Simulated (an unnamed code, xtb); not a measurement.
**C5H6ClNSi: 4 structures ranked**

4 gas-phase structures of C5H6ClNSi, from a drawn sample of its isomers (lower ones may exist). Each was relaxed with GFN2-xTB:

A. `C#C[Si@](Cl)(C=C)N=C`, a singlet
B. `N#C/C=C\C=C(/[SiH3])Cl`, a singlet
C. `N#C[C@@H]1C=C[C@H](Cl)[SiH2]1`, a singlet
D. `[SiH3]c1ccc(Cl)cn1`, a singlet

**Question.** Estimate their order in r2SCAN-D4/def2-SVP energy at these geometries, lowest first.

**Answer.** Calculated order at r2SCAN-D4/def2-SVP: D (0.0), A (76.7), C (85.2), B (142.2) kJ/mol. CCSD(T)/def2-SVP + ΔMP2/def2-TZVPP after further relaxation puts A lowest instead.

Energies above the lowest of each column, in kJ/mol; the last columns are at B3LYP-D3(BJ)/def2-SVP geometries and were run for some of them only (a dash: not run or not comparable):

```json
{"structure": "D", "GFN2-xTB": "0.0", "HF/STO-3G": "21.3", "r2SCAN-D4/def2-SVP": "0.0", "B3LYP-D3(BJ)/def2-SVP": "0.0", "CCSD(T)/def2-SVP + ΔMP2/def2-TZVPP": "8.1"}
{"structure": "A", "GFN2-xTB": "228.8", "HF/STO-3G": "159.5", "r2SCAN-D4/def2-SVP": "76.7", "B3LYP-D3(BJ)/def2-SVP": "54.8", "CCSD(T)/def2-SVP + ΔMP2/def2-TZVPP": "0.0"}
{"structure": "C", "GFN2-xTB": "146.9", "HF/STO-3G": "0.0", "r2SCAN-D4/def2-SVP": "85.2", "B3LYP-D3(BJ)/def2-SVP": "75.1", "CCSD(T)/def2-SVP + ΔMP2/def2-TZVPP": "40.9"}
{"structure": "B", "GFN2-xTB": "192.5", "HF/STO-3G": "191.1", "r2SCAN-D4/def2-SVP": "142.2", "B3LYP-D3(BJ)/def2-SVP": "–", "CCSD(T)/def2-SVP + ΔMP2/def2-TZVPP": "–"}
```

CCSD(T)/def2-SVP + ΔMP2/def2-TZVPP puts A lowest of those it was run on; GFN2-xTB picks D, HF/STO-3G picks C, r2SCAN-D4/def2-SVP picks D, B3LYP-D3(BJ)/def2-SVP picks D. CCSD(T)/def2-SVP + ΔMP2/def2-TZVPP orders those it was run on as A (0.0), D (8.1), C (40.9) kJ/mol. Flexible structures stand in one conformer each, not always the lowest. D keeps a small imaginary mode. Frequencies (GFN2-xTB) were run for A, C, D alone. The ΔMP2 step shifts differences by up to 41.9 kJ/mol, which makes them less sure. ΔMP2 is the change of the MP2 energy from the smaller to the larger basis.

Over these structures GFN2-xTB departs from r2SCAN-D4/def2-SVP by 43.0 kJ/mol on average once a common shift is removed. The r2SCAN-D4/def2-SVP energy: about 2.2 s on a shared host. (unnamed code, xtb 6.7.1.)
